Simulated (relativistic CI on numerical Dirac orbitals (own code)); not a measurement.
Method of calculation: Dirac-Coulomb-Breit CI, KLI orbitals optimised for each configuration, model QED (radiative potential, 1s self-energy scaled to tabulated hydrogen-like ionisation energies), unscaled Slater integrals (own radial code, finite nucleus).

The strongest absorption lines from the ground level of an ion, among the configurations computed and to levels below about 505 eV (vacuum wavelength in nm, gf): 2.4532 (0.017), 2.4634 (0.44), 2.4876 (0.16), 2.4882 (0.8), 2.4983 (0.21), 4.3299 (1.4e-05), 4.3399 (6.8e-06), 4.3813 (6.9e-06).

**Question.** Which ion is it?
A. Rn³⁶⁺
B. Hg³⁰⁺
C. Bi³³⁺
D. Rn³⁴⁺

**Answer.** A. Rn³⁶⁺ has 50 electrons and the ground level 4s²4p⁶4d¹⁰4f⁴ ⁵I4; the strongest line goes to 4s²4p⁶4d¹⁰4f³5d ³H°4. The pattern of lines fixes the number of electrons, and along that sequence the line energies rise steadily with the charge (about as its square where n changes within one kind of shell, about linearly where n is kept but much faster in heavy ions where fine structure, which grows about as Z⁴, sets the gap, and irregularly where shells cross), which fixes Z. Configurations outside the model, such as inner-shell arrays, can give stronger lines. At this charge energies of transitions that change n are usually good to better than 1 %, and those within a shell (Δn = 0) to a few per cent. Terms inside the open d or f shell come out 10 to 20 % too wide with unscaled integrals.

LS names give the leading component of a level, which can be under half, so a name can repeat, a term be missing and a line seem to break the LS rules.

Timing: the run behind this needed 2.5 s of wall time on one thread (processor not recorded).
